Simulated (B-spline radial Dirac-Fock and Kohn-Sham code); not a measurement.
## Ionisation of each subshell: Sg¹⁴⁺

System: the Sg¹⁴⁺ ion, 1s2 2s2 2p6 3s2 3p6 3d10 4s2 4p6 4d10 4f14 5s2 5p6 5d10 5f6 6s2 6p6 (tabulated as the ground configuration, which this calculation does not bear out); nuclear rms radius 5.9666 fm (A = 269).

Input file task.json (cfg lists n, l and occupation; rrms is the nuclear radius in fm):

```json
{"items": [{
  "Z": 106,
  "q": 14,
  "cfg": [[1, 0, 2], [2, 0, 2], [2, 1, 6], [3, 0, 2], [3, 1, 6], [3, 2, 10], [4, 0, 2], [4, 1, 6], [4, 2, 10], [4, 3, 14], [5, 0, 2], [5, 1, 6], [5, 2, 10], [5, 3, 6], [6, 0, 2], [6, 1, 6]],
  "A": 269,
  "rrms": 5.9666,
  "do": ["binding"]
}]}
```

Run with: `python xray_run.py task.json out`

Method: Dirac-Fock energy differences between relaxed states, corrected for Breit and QED terms. Computed with a radial finite-basis atomic code. Electron correlation is not included. Energies are counted from the vacuum level.

All terms are in eV, carry their sign (relaxation lowers the binding energy) and add up to the binding energy; ⟨r⟩ is the mean radius of the orbital in the initial state.

| subshell | −ε (Koopmans) | relaxation | Breit | QED | binding energy | ⟨r⟩ (bohr) |
| --- | --- | --- | --- | --- | --- | --- |
| 1s | 166388.5 | -114.76 | -799.88 | -429.28 | 165044.6 | 0.011 |
| 2s | 33384.6 | -65.48 | -108.01 | -78.47 | 33132.6 | 0.045 |
| 2p1/2 | 32364.3 | -72.79 | -179.66 | -12.77 | 32099.1 | 0.035 |
| 2p3/2 | 24388.8 | -62.77 | -82.97 | -11.44 | 24231.6 | 0.048 |
| 3s | 9122.4 | -35.23 | -22.82 | -18.08 | 9046.2 | 0.118 |
| 3p1/2 | 8648.3 | -37.33 | -38.04 | -3.46 | 8569.5 | 0.109 |
| 3p3/2 | 6729.1 | -31.95 | -16.47 | -3.28 | 6677.4 | 0.131 |
| 3d3/2 | 6003.8 | -36.26 | -15.72 | 1.12 | 5953.0 | 0.112 |
| 3d5/2 | 5656.3 | -34.65 | -10.48 | 0.33 | 5611.5 | 0.118 |
| 4s | 2784.8 | -15.00 | -5.77 | -5.03 | 2759.0 | 0.253 |
| 4p1/2 | 2559.2 | -15.38 | -9.72 | -0.82 | 2533.3 | 0.249 |
| 4p3/2 | 2018.1 | -12.72 | -3.57 | -0.82 | 2001.0 | 0.288 |
| 4d3/2 | 1667.3 | -13.32 | -3.01 | 0.37 | 1651.4 | 0.281 |
| 4d5/2 | 1574.6 | -12.61 | -1.67 | 0.16 | 1560.4 | 0.292 |
| 4f5/2 | 1113.6 | -14.07 | -0.46 | 0.39 | 1099.5 | 0.273 |
| 4f7/2 | 1087.3 | -13.68 | 0.15 | 0.30 | 1074.1 | 0.278 |
| 5s | 911.7 | -4.84 | -1.51 | -1.41 | 904.0 | 0.505 |
| 5p1/2 | 811.5 | -4.70 | -2.50 | -0.18 | 804.1 | 0.516 |
| 5p3/2 | 660.6 | -3.56 | -0.78 | -0.19 | 656.1 | 0.590 |
| 5d3/2 | 509.1 | -3.23 | -0.54 | 0.13 | 505.5 | 0.627 |
| 5d5/2 | 485.7 | -2.97 | -0.21 | 0.07 | 482.6 | 0.649 |
| 5f | 310.3 | -2.21 | 0.16 | 0.10 | 308.4 | 0.746 |
| 6s | 353.3 | -0.78 | -0.42 | -0.41 | 351.7 | 0.980 |
| 6p1/2 | 311.5 | -0.76 | -0.67 | -0.05 | 310.0 | 1.025 |
| 6p3/2 | 269.1 | -0.49 | -0.20 | -0.04 | 268.4 | 1.161 |

For the deepest level, K (1s), the Breit terms make up -0.485 % of the binding energy, QED -0.260 % and orbital relaxation -0.070 %.

Spin-orbit splittings: 2p 7867.5 eV, 3p 1892.1 eV, 3d 341.5 eV, 4p 532.3 eV, 4d 90.92 eV, 4f 25.40 eV, 5p 148.0 eV, 5d 22.82 eV.

Going to the tabulated ground configuration of the next ion removes an electron from O6,7 (5f), computed at 308.4 eV. NIST lists 306 ± 3 eV as the ionisation energy of this species (theoretical), -2.35 eV from the computed value, within the stated uncertainty.
